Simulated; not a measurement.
Nudged elastic band run: CH4AsO, charge -1

The input (input.yaml):

```yaml
crystal:
  periodic: [false, false, false]
  atoms:
    - { symbol: C, position_ang: [-0.690998, 0.409647, -0.15819] }
    - { symbol: As, position_ang: [0.65596, -1.157524, -0.044531] }
    - { symbol: O, position_ang: [1.162857, -1.138064, 1.575383] }
    - { symbol: H, position_ang: [-0.292529, 1.263605, 0.431037] }
    - { symbol: H, position_ang: [-1.65479, 0.097706, 0.302744] }
    - { symbol: H, position_ang: [-0.885139, 0.737255, -1.20532] }
    - { symbol: H, position_ang: [1.70464, -0.212625, -0.901112] }
total_charge: -1
basis:
  gaussian: { orbitals: def2-SVP }
hamiltonian:
  xc: pbe
  dispersion: d4
neb:
  order_check: false
  images: 1
  f_tol: 0.05
  max_iterations: 60
  initial_path: idpp
  climbing: false
  final_atoms:
    - { symbol: C, position_ang: [-0.58987642, 0.55671614, -0.11703435] }
    - { symbol: As, position_ang: [1.29133936, -0.24059413, 0.21696546] }
    - { symbol: O, position_ang: [1.05784306, -1.28805951, 1.53239955] }
    - { symbol: H, position_ang: [-0.79768453, 1.33816246, 0.64724571] }
    - { symbol: H, position_ang: [-1.3409078, -0.25240293, 0.0098705] }
    - { symbol: H, position_ang: [-0.69552672, 1.00874798, -1.12964079] }
    - { symbol: H, position_ang: [1.07481406, -1.12257002, -1.15979508] }
```

Launched with:

```bash
$ dft run input.yaml --threads 1 --pin off --max-ram 2048MiB --backend cpu --events-out ev --progress --plain --runs-dir out
```

Output, in part (warnings, iteration lines, the closing report on the highest movable image, with atoms numbered from 0):

```
NEB end point (image 0): max|allowed force component| = 1.196e-2 eV/Å (the criterion of neb.relax_end_points is 1.000e-2)
NEB end point (image 2): max|allowed force component| = 5.880e-3 eV/Å (the criterion of neb.relax_end_points is 1.000e-2)
NEB iter   1: max|band force component| = 5.679e0 eV/Å  barrier→ = 3.2040 eV  barrier← = 3.2040 eV  Δτ_max = 0.1927 Å  (112 SCF iters)
NEB iter   2: max|band force component| = 1.508e0 eV/Å  barrier→ = 2.7630 eV  barrier← = 2.7630 eV  Δτ_max = 0.1177 Å  (36 SCF iters)
NEB iter   3: max|band force component| = 4.499e-1 eV/Å  barrier→ = 2.6419 eV  barrier← = 2.6420 eV  Δτ_max = 0.1244 Å  (34 SCF iters)
NEB iter   4: max|band force component| = 1.440e0 eV/Å  barrier→ = 2.4638 eV  barrier← = 2.4639 eV  Δτ_max = 0.0644 Å  (36 SCF iters)
NEB iter   5: max|band force component| = 2.325e0 eV/Å  barrier→ = 2.2255 eV  barrier← = 2.2255 eV  Δτ_max = 0.0624 Å  (35 SCF iters)
NEB iter   6: max|band force component| = 2.788e0 eV/Å  barrier→ = 1.8850 eV  barrier← = 1.8851 eV  Δτ_max = 0.1262 Å  (35 SCF iters)
NEB iter   7: max|band force component| = 2.518e0 eV/Å  barrier→ = 1.3800 eV  barrier← = 1.3800 eV  Δτ_max = 0.1632 Å  (35 SCF iters)
NEB iter   8: max|band force component| = 2.126e0 eV/Å  barrier→ = 0.9868 eV  barrier← = 0.9868 eV  Δτ_max = 0.2000 Å  (35 SCF iters)
NEB iter   9: max|band force component| = 2.431e0 eV/Å  barrier→ = 0.4902 eV  barrier← = 0.4903 eV  Δτ_max = 0.1000 Å  (34 SCF iters)
NEB iter  10: max|band force component| = 1.985e0 eV/Å  barrier→ = 0.3388 eV  barrier← = 0.3388 eV  Δτ_max = 0.0818 Å  (30 SCF iters)
NEB iter  11: max|band force component| = 9.543e-1 eV/Å  barrier→ = 0.1867 eV  barrier← = 0.1867 eV  Δτ_max = 0.1003 Å  (28 SCF iters)
NEB iter  12: max|band force component| = 4.040e-1 eV/Å  barrier→ = 0.0975 eV  barrier← = 0.0975 eV  Δτ_max = 0.1031 Å  (29 SCF iters)
NEB iter  13: max|band force component| = 1.749e-1 eV/Å  barrier→ = 0.0578 eV  barrier← = 0.0579 eV  Δτ_max = 0.0955 Å  (30 SCF iters)
NEB iter  14: max|band force component| = 2.322e-1 eV/Å  barrier→ = 0.0500 eV  barrier← = 0.0500 eV  Δτ_max = 0.0205 Å  (30 SCF iters)
NEB iter  15: max|band force component| = 4.863e-2 eV/Å  barrier→ = 0.0469 eV  barrier← = 0.0469 eV  Δτ_max = 0.0000 Å  (56 SCF iters)
Total energy: -63967.65879740 eV, -2350.7681019680 hartree
Atom 0 at    -0.682762     0.454920    -0.126864 Å, force     0.043825     0.050694     0.030363 eV/Å
Atom 1 at     0.525706    -1.194559     0.289608 Å, force     0.040617     0.026451    -0.036628 eV/Å
Atom 2 at     1.583821    -0.607919     1.481944 Å, force    -0.022415     0.001857    -0.017198 eV/Å
Atom 3 at    -0.793615     0.951985     0.860854 Å, force    -0.038783    -0.008105     0.000205 eV/Å
Atom 4 at    -1.693097     0.187973    -0.513717 Å, force     0.011980    -0.037037    -0.010682 eV/Å
Atom 5 at    -0.212672     1.181791    -0.822808 Å, force     0.012870    -0.002798     0.009973 eV/Å
Atom 6 at     1.272620    -0.974191    -1.169007 Å, force    -0.048095    -0.031063     0.023968 eV/Å
Dipole moment:    -0.465972    -0.098614    -0.237036 e Å
```

The run converged. No image climbed, so the highest image needn't sit at the top of the path. A band with more images between the same ends climbed to 2.63 eV, so this one has probably stepped over the top. So few images can step over the top or miss a turn of the path. Limits of this set-up: an anion without diffuse functions, the dipole of an ion depends on the origin.

Final band (atoms are numbered from 1 in the order of the input):

```
image  path coordinate (Å)  energy (eV)  height of As2 over the plane of its neighbours (Å)
    0                 0.00        0.000                                                0.83
    1                 1.84        0.047                                                0.83
    2                 3.67        0.000                                               -0.83
```

The run took 62 s on 1 CPU thread of a shared host.
